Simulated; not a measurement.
Basis sets compared for TiO(hfac)2 (C₁₀H₂F₁₂O₅Ti). Total charge 0; singlet. Geometry r2SCAN-D4/def2-SVP. The program on 2 threads of AMD EPYC 7R13 on a shared host and a share (18 GiB) of an NVIDIA H100 80GB HBM3; times are rough, and most runs start from earlier orbitals.

| atom | x (Å) | y (Å) | z (Å) |
| --- | --- | --- | --- |
| Ti1 | 0.009 | 0.722 | -0.447 |
| O2 | 0.026 | 2.076 | -1.285 |
| O3 | 0.718 | 1.213 | 1.376 |
| C4 | 1.881 | 1.193 | 1.870 |
| C5 | 1.971 | 1.799 | 3.277 |
| F6 | 1.212 | 1.091 | 4.118 |
| F7 | 1.528 | 3.056 | 3.259 |
| F8 | 3.227 | 1.799 | 3.740 |
| C9 | 3.024 | 0.655 | 1.265 |
| C10 | 2.904 | 0.020 | 0.023 |
| C11 | 4.121 | -0.670 | -0.608 |
| F12 | 4.356 | -0.162 | -1.818 |
| F13 | 3.878 | -1.978 | -0.734 |
| F14 | 5.222 | -0.516 | 0.138 |
| O15 | 1.847 | -0.078 | -0.664 |
| H16 | 3.983 | 0.683 | 1.778 |
| O17 | -0.711 | -0.678 | -1.707 |
| C18 | -1.880 | -1.108 | -1.922 |
| C19 | -1.975 | -2.095 | -3.094 |
| F20 | -1.238 | -3.177 | -2.826 |
| F21 | -1.509 | -1.527 | -4.206 |
| F22 | -3.235 | -2.488 | -3.313 |
| C23 | -3.025 | -0.786 | -1.184 |
| C24 | -2.904 | 0.041 | -0.060 |
| C25 | -4.126 | 0.319 | 0.825 |
| F26 | -4.338 | 1.633 | 0.907 |
| F27 | -3.904 | -0.155 | 2.054 |
| F28 | -5.232 | -0.260 | 0.342 |
| O29 | -1.841 | 0.592 | 0.345 |
| H30 | -3.989 | -1.215 | -1.449 |

The 6-31G sets use Cartesian d functions. B3LYP takes the VWN-RPA correlation. Single mean-field runs in def2-SVP, def2-TZVP are fitted with def2-universal-jkfit.

Binding counts from free atoms (Ti triplet, O triplet, C triplet, F doublet, H doublet) in the same basis, without a counterpoise term.

```
           level  functions  energy (Eh)  HOMO (eV)  LUMO (eV)  binding per atom (eV)  wall time
       HF/STO-3G        155   -2761.0330      -7.42       3.82                   3.35      2.8 s
        HF/6-31G        276   -2795.2721     -11.45      -0.60                   2.66      3.6 s
 PBE-D4/def2-SVP        419   -2802.5530      -7.08      -4.12                   5.44      5.5 s
  B3LYP-D4/6-31G        276   -2805.6615      -8.29      -3.91                   4.60      5.5 s
PBE0-D4/def2-SVP        419   -2802.5200      -8.39      -3.50                   5.14      5.5 s
```

Question: Estimate the rows for PBE-D4/def2-TZVP (with forces), B3LYP-D4/def2-TZVP, PBE0-D4/def2-TZVP (with forces).

Answer: 
```tsv
level	functions	energy (Eh)	HOMO (eV)	LUMO (eV)	binding per atom (eV)	wall time
PBE-D4/def2-TZVP (with forces)	894	-2804.9580	-7.26	-4.35	–	8 s
B3LYP-D4/def2-TZVP	894	-2807.1170	-8.25	-3.82	4.92	11 s
PBE0-D4/def2-TZVP (with forces)	894	-2804.9253	-8.45	-3.62	5.01	9.5 s
```
